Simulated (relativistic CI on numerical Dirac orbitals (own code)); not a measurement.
# Line list: Forbidden lines, Mc93+

These numbers are calculated, not measured: Dirac-Coulomb-Breit CI, KLI orbitals optimised for each configuration, model QED (radiative potential, 1s self-energy scaled to tabulated hydrogen-like ionisation energies up to Z = 110 and extrapolated), unscaled Slater integrals (own radial code, finite nucleus).

Configurations in the expansion (outside the closed core [Ne]): 3s²3p⁶3d⁴, 3s²3p⁵3d⁵, 3s²3p⁴3d⁶, 3s3p⁶3d⁵, 3p⁶3d⁶, 3s²3p⁶3d³4s, 3s3p⁵3d⁶, 3s²3p⁶3d³4p, 3s²3p⁶3d³4d, 3s²3p⁴3d⁵4s, 3s²3p⁵3d⁴4s, 3s²3p⁶3d³4f, 3s²3p⁶3d²4s², 3s²3p⁴3d⁵4p, 3s²3p⁵3d⁴4p, 3s²3p⁶3d²4s4p, 3s²3p⁶3d²4s4d, 3s²3p⁵3d³4s², 3s²3p⁶3d³5s, 3s²3p⁶3d²4p², 3s²3p⁶3d³5p, 3s²3p⁶3d²4p4d, 3s3p⁶3d⁴4s, 3s²3p⁵3d³4s4p, 3s²3p⁶3d³5d, 3s²3p⁶3d³5g, 3p⁶3d⁵4s. Levels of other configurations are missing.

| λ vac (nm) | Lower | Upper | Type | A (s⁻¹) | log gf |
| --- | --- | --- | --- | --- | --- |
| 1.9989 | 3s²3p⁶3d⁴ ³H5 [12] | 3s²3p⁶3d⁴ ¹G4 [56] | M1 | 5.00e+08 | -3.57 |
| 2.0671 | 3s²3p⁶3d⁴ ³F3 [5] | 3s²3p⁶3d⁴ ³F4 [20] | M1 | 4.38e+08 | -3.60 |
| 2.0959 | 3s²3p⁶3d⁴ ³F3 [5] | 3s²3p⁶3d⁴ ³F2 [19] | M1 | 1.18e+09 | -3.41 |
| 2.1133 | 3s²3p⁶3d⁴ ⁵D2 [7] | 3s²3p⁶3d⁴ ³D1 [44] | M1 | 1.73e+09 | -3.46 |
| 2.1137 | 3s²3p⁶3d⁴ ⁵D4 [33] | 3s²3p⁶3d⁴ ³F4 [98] | M1 | 2.02e+09 | -2.91 |
| 2.1240 | 3s²3p⁶3d⁴ ⁵D0 [8] | 3s²3p⁶3d⁴ ³D1 [44] | M1 | 1.52e+09 | -3.51 |
| 2.1252 | 3s²3p⁶3d⁴ ⁵D3 [35] | 3s²3p⁶3d⁴ ³F4 [98] | M1 | 1.31e+09 | -3.10 |
| 2.1373 | 3s²3p⁶3d⁴ ³H4 [9] | 3s²3p⁶3d⁴ ³G5 [42] | M1 | 3.28e+08 | -3.61 |
| 2.1469 | 3s²3p⁶3d⁴ ¹G4 [3] | 3s²3p⁶3d⁴ ³F3 [15] | M1 | 7.87e+08 | -3.42 |
| 2.1496 | 3s²3p⁶3d⁴ ³F3 [15] | 3s²3p⁶3d⁴ ³D3 [48] | M1 | 8.33e+08 | -3.39 |
| 2.1516 | 3s²3p⁶3d⁴ ⁵D2 [7] | 3s²3p⁶3d⁴ ⁵D3 [35] | M1 | 2.09e+09 | -2.99 |
| 2.1607 | 3s²3p⁶3d⁴ ³H5 [12] | 3s²3p⁶3d⁴ ³G5 [42] | M1 | 4.90e+08 | -3.42 |
| 2.1690 | 3s²3p⁶3d⁴ ³H5 [12] | 3s²3p⁶3d⁴ ³H6 [39] | M1 | 7.99e+08 | -3.14 |
| 2.1758 | 3s²3p⁶3d⁴ ¹I6 [13] | 3s²3p⁶3d⁴ ³H6 [39] | M1 | 7.13e+08 | -3.18 |
| 2.1776 | 3s²3p⁶3d⁴ ³H4 [9] | 3s²3p⁶3d⁴ ⁵D4 [33] | M1 | 2.38e+09 | -2.82 |
| 2.1777 | 3s²3p⁶3d⁴ ⁵D1 [2] | 3s²3p⁶3d⁴ ⁵D0 [8] | M1 | 3.73e+09 | -3.58 |
| 2.1850 | 3s²3p⁶3d⁴ ³F4 [20] | 3s²3p⁶3d⁴ ³F3 [57] | M1 | 9.15e+08 | -3.34 |
| 2.1887 | 3s²3p⁶3d⁴ ⁵D3 [11] | 3s²3p⁶3d⁴ ⁵D3 [35] | M1 | 1.25e+09 | -3.20 |
| 2.1891 | 3s²3p⁶3d⁴ ⁵D1 [2] | 3s²3p⁶3d⁴ ⁵D2 [7] | M1 | 2.44e+09 | -3.06 |
| 2.1898 | 3s²3p⁶3d⁴ ¹D2 [4] | 3s²3p⁶3d⁴ ³D1 [17] | M1 | 1.58e+09 | -3.47 |
| 2.2011 | 3s²3p⁶3d⁴ ⁵D3 [11] | 3s²3p⁶3d⁴ ⁵D4 [33] | M1 | 7.35e+08 | -3.32 |
| 2.2089 | 3s²3p⁶3d⁴ ³F3 [5] | 3s²3p⁶3d⁴ ³G4 [16] | M1 | 3.03e+08 | -3.70 |
| 2.2115 | 3s²3p⁶3d⁴ ¹G4 [3] | 3s²3p⁶3d⁴ ³H5 [12] | M1 | 8.65e+08 | -3.16 |
| 2.2280 | 3s²3p⁶3d⁴ ³G4 [16] | 3s²3p⁶3d⁴ ³G5 [42] | M1 | 7.16e+08 | -3.23 |
| 2.2317 | 3s²3p⁵3d⁵ ³I°7 [28] | 3s²3p⁵3d⁵ ⁵H°7 [74] | M1 | 1.16e+09 | -2.89 |
| 2.2365 | 3s²3p⁶3d⁴ ¹G4 [3] | 3s²3p⁶3d⁴ ³H4 [9] | M1 | 1.71e+09 | -2.94 |
| 2.2398 | 3s²3p⁶3d⁴ ³P0 [1] | 3s²3p⁶3d⁴ ⁵D1 [2] | M1 | 1.90e+09 | -3.37 |
| 2.2603 | 3s²3p⁶3d⁴ ¹D2 [4] | 3s²3p⁶3d⁴ ⁵D3 [11] | M1 | 7.80e+08 | -3.38 |
| 2.2801 | 3s²3p⁶3d⁴ ³F3 [5] | 3s²3p⁶3d⁴ ⁵D3 [11] | M1 | 1.08e+09 | -3.23 |
| 2.3013 | 3s²3p⁶3d⁴ ¹D2 [4] | 3s²3p⁶3d⁴ ⁵D2 [7] | M1 | 5.04e+08 | -3.70 |

Terms are leading LS components. Brackets give the number of a level in order of energy, since labels repeat. The list gives strong lines, with weight on those to low levels, among the lowest 400 of 9888 levels, so that lines to higher ones, which can be the strongest, are missing. Levels whose partners in the same complex of configurations lie outside the list can be far off, and so can their lines. Rates are taken at the computed energies, electric ones in the length gauge.

At this charge energies of transitions that change n are usually good to better than 1 %, and those within a shell (Δn = 0) to a few per cent.

LS names give the leading component of a level, which can be under half, so a name can repeat, a term be missing and a line seem to break the LS rules.

The run behind this took 19 s on one thread (processor not recorded).
